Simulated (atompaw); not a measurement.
# What one change does to a pseudopotential (Es, PAW (atompaw))

```json
{"Element": "einsteinium", "Generator": "atompaw 4.2.0.5", "Type": "PAW", "Functional": "LDA (PW92)", "Relativity": "scalar-relativistic", "Frozen core": "[Xe] 4f14 5d10", "Valence charge": "21", "Reference configuration": "5f11 6s2 6p6 6d0 7s1.5 7p0.5", "Partial waves": "6s (bound): rc 2.35 bohr; 7s (bound): rc 3.00 bohr; 6p (bound): rc 2.95 bohr; 7p (bound): rc 2.80 bohr; 6d (bound, empty): rc 3.00 bohr; 6d channel at 0.25 Ry: rc 3.00 bohr; 5f (bound): rc 1.25 bohr; 5f channel at 2.65 Ry: rc 1.25 bohr", "Local potential": "ultrasoft scheme with l = 4 at 0 Ry, radius 2.10 bohr", "Core correction": "smooth core density matched at 2.70 bohr", "Augmentation charge": "besselshape compensation charge, radius 2.30 bohr; PAW radius 3.00 bohr; waves and projectors: custom polynom vanderbiltortho"}
```

All-electron outer shells of the reference configuration (LDA (PW92), scalar-relativistic, ld1.x):

| shell | level (eV) | outermost node (bohr) | outermost maximum (bohr) |
| --- | --- | --- | --- |
| 5p | -273.06 | 0.36 | 0.62 |
| 5d | -132.47 | 0.38 | 0.69 |
| 6s | -59.45 | 0.67 | 1.15 |
| 6p | -25.74 | 0.77 | 1.43 |
| 5f | -5.67 | 0.38 | 0.84 |
| 7s | -4.84 | 1.53 | 3.17 |
| 6d | -1.49 | 0.93 | 2.35 |
| 7p | -1.38 | 2.01 | 4.92 |

Change: all radii scaled by about 1.10 (s 2.58, p 3.24, d 3.28, f 1.36 bohr); local potential ultrasoft scheme with l = 4 at 0 Ry, radius 2.30 bohr; augmentation besselshape compensation charge, radius 2.52 bohr; PAW radius 3.28 bohr; waves and projectors: custom polynom vanderbiltortho; core correction smooth core density matched at 2.96 bohr.

Cutoffs: the cutoffs (Ry, on a coarse ladder) from which the occupation-weighted sum of valence levels, in a spherical-Bessel basis at the reference potential, stays within 10 and 1 mRy of its value at 400 Ry; they do not see the model core or the augmentation charge, which bear on the density cutoff.

Problem. What does the change do?

Solution. The potential gets softer (140 Ry and 230 Ry → 110 Ry and 180 Ry); neither file shows a bound ghost. A larger radius leaves more room for a smooth pseudo-wave, so fewer plane waves are needed.

| quantity | base | changed |
| --- | --- | --- |
| cutoff, loose | 140 Ry | 110 Ry |
| cutoff, tight | 230 Ry | 180 Ry |
| loose cutoff by channel (10 mRy a level) | s 10 Ry, p 8 Ry, f 80 Ry | s 8 Ry, p 6 Ry, f 70 Ry |
| bound ghosts | none | none |
| lowest overlap eigenvalue by channel | s 0.48, p 1.00, d 0.93, f 0.92 | s 0.44, p 1.00, d 0.93, f 0.94 |

 The cutoffs see the waves, projectors and local potential, not the compensation charge or the core.

Of two timed runs behind this, the shorter took 15 s of wall time and the longer 17 s, on one thread (processor not recorded).
